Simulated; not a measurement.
Reactions of C$_{2}$H$_{7}$GeNO (`[CH3][GeH]([NH2])[CH]=O`).

Calculated with an electronic-structure code (gas phase, PBE0-D4/def2-TZVP geometries, no zero-point term in ΔE). CBS: MP2 limit from def2 TZ/QZ plus the TZ coupled-cluster correction, frozen cores. This one scheme is used for every species, atoms too. DFT in def2-TZVPP. Open shells (•) are unrestricted, without spin–orbit coupling. Spin–orbit coupling would lower the free atoms: a little for C, O; clearly for Ge. def2 core potentials past Kr. Bonds to Ge, Hf are less sure, by a few kJ/mol each and by 10 to 20 or more in all where they break to atoms, as the def2 sets lack core-valence functions. Scalar relativity is left out up to krypton. Each species was taken in one conformer, which may not be the lowest.

| reaction | CCSD(T)/CBS(def2) (eV) |
| --- | --- |
| `[CH3][GeH]([NH2])[CH]=O` → `C[N]1[CH2][GeH]1[OH]` | 0.84 |
| `[CH3][GeH]([NH2])[CH]=O` + `CC(C)N` → `[CH3][GeH]([NH2])[NH2]` + `CC(C)C=O` | -0.99 |
| `[CH3][GeH]([NH2])[CH]=O` + H₂O → `[CH3][GeH]([NH2])[OH]` + `C=O` | -0.62 |
| `[CH3][GeH]([NH2])[CH]=O` + `CCCS` → `[CH3][GeH]([NH2])[SH]` + `CCCC=O` | -1.22 |
| `[CH3][GeH]([NH2])[CH]=O` + H–F → `[CH3][GeH]([NH2])[F]` + `C=O` | ? |
| `[CH3][GeH]([NH2])[CH]=O` → `C[N](C)[Ge][OH]` | ? |
| `[CH3][GeH]([NH2])[CH]=O` + `[NH2][Hf]([F])([F])[F]` → `[CH3][GeH]([F])[CH]=O` + `[NH2][Hf]([NH2])([F])[F]` | 0.57 |
| `[CH3][GeH]([NH2])[CH]=O` → 2 C• + Ge• + 7 H• + N• + O• | 45.12 |
| `[CH3][GeH]([NH2])[CH]=O` → `[CH3][Ge]1([OH])[CH2][NH]1` | ? |
| `[CH3][GeH]([NH2])[CH]=O` + `B1[NH][AlH][SiH2]1` → `C[N]1B[SiH2][AlH]1` + `[NH2][GeH2][CH]=O` | 0.74 |

Fill in the missing values. (An estimate is asked.)

The program gave: `[CH3][GeH]([NH2])[CH]=O` + H–F → `[CH3][GeH]([NH2])[F]` + `C=O`: -1.05 eV; `[CH3][GeH]([NH2])[CH]=O` → `C[N](C)[Ge][OH]`: -0.93 eV; `[CH3][GeH]([NH2])[CH]=O` → `[CH3][Ge]1([OH])[CH2][NH]1`: +0.12 eV.

Largest T1 diagnostic: 0.016, for `[NH2][Hf]([F])([F])[F]`.

Wall-clock times of runs on species here (2 to 13 atoms): PBE0-D4/def2-TZVPP single point (21 runs), 0.15 to 8.6 s each on 2 to 4 threads; PBE0-D4/def2-TZVP relaxation (21 runs), 0.76 s to 5.6 min each on 2 to 4 threads; PBE0-D4/def2-TZVP vibrational analysis (12 runs), 0.8 s to 5.2 min each on 2 to 4 threads; CCSD(T)/def2-TZVPP single point (21 runs), 0.25 s to 7 min each on 2 to 4 threads, plus one NVIDIA H100 GPU for one of the runs. They ran on various Arm Neoverse and Intel Xeon processors (where recorded). Some hosts and some GPUs were shared with other jobs. The program was a development build.
